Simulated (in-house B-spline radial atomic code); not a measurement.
## Bh IV (Bh3+): [Xe] 4f14 (5d3/2)3 (5d5/2)6 5f14 6s2 6p6 (6d3/2)4 (6d5/2)1 (an excited or competing configuration)

Method: Dirac-Hartree-Fock, average of the jj configuration, Fermi nucleus of rms radius 5.97332 fm. Calculated with a radial B-spline atomic code at the basis-set limit.

Screening seen three ways: the hydrogenic charge with the same mean radius, Z_r = [3n² - l(l+1)]/(2<r>), the one with the same energy, Z_e = n√(-2ε), and Slater's rules. Values are occupation-weighted means over j. An effective charge above Z reflects the relativistic contraction of the inner shells.

| shell | electrons | ε (eV) | <r> (bohr) | Z_r | Z_e | Slater |
| --- | --- | --- | --- | --- | --- | --- |
| 1s | 2 | -170280 | 0.0107 | 140.23 | 111.87 | 106.70 |
| 2s | 2 | -34097 | 0.04393 | 136.58 | 100.12 | 102.85 |
| 2p | 6 | -27468 | 0.04292 | 116.50 | 89.86 | 102.85 |
| 3s | 2 | -9143.5 | 0.1156 | 116.74 | 77.77 | 95.75 |
| 3p | 6 | -7313 | 0.1223 | 102.21 | 69.55 | 95.75 |
| 3d | 10 | -5684.5 | 0.1147 | 91.55 | 61.32 | 85.85 |
| 4s | 2 | -2619.8 | 0.2486 | 96.53 | 55.50 | 79.25 |
| 4p | 6 | -2008.8 | 0.2716 | 84.69 | 48.60 | 79.25 |
| 4d | 10 | -1403 | 0.2841 | 73.91 | 40.62 | 67.85 |
| 4f | 14 | -879.46 | 0.2718 | 66.23 | 32.16 | 56.45 |
| 5s | 2 | -691.07 | 0.4997 | 75.04 | 35.63 | 49.35 |
| 5p | 6 | -485.35 | 0.5643 | 64.69 | 29.86 | 49.35 |
| 5d | 9 | -269.52 | 0.652 | 52.92 | 22.25 | 36.20 |
| 6s | 2 | -146.38 | 1.057 | 51.10 | 19.68 | 18.20 |
| 6p | 6 | -88.907 | 1.287 | 41.19 | 15.34 | 18.20 |
| 5f | 14 | -83.199 | 0.8114 | 38.82 | 12.36 | 25.45 |
| 6d | 5 | -37.91 | 1.806 | 28.24 | 10.02 | 6.60 |

The least bound orbital is 6d5/2 at -35.82 eV, and it is also the most diffuse (<r> = 1.89 bohr). The part-filled 5d shell lies below the filled 5f shell in orbital energy.

For the 1s electron the small component carries 18.3 % of the norm, the zero-frequency Breit interaction raises the level by 883.1 eV, self-energy by 672.7 eV, and vacuum polarisation lowers it by 215.9 eV.

The calculation behind this took 1.6 s (wall time) on one thread (processor not recorded).
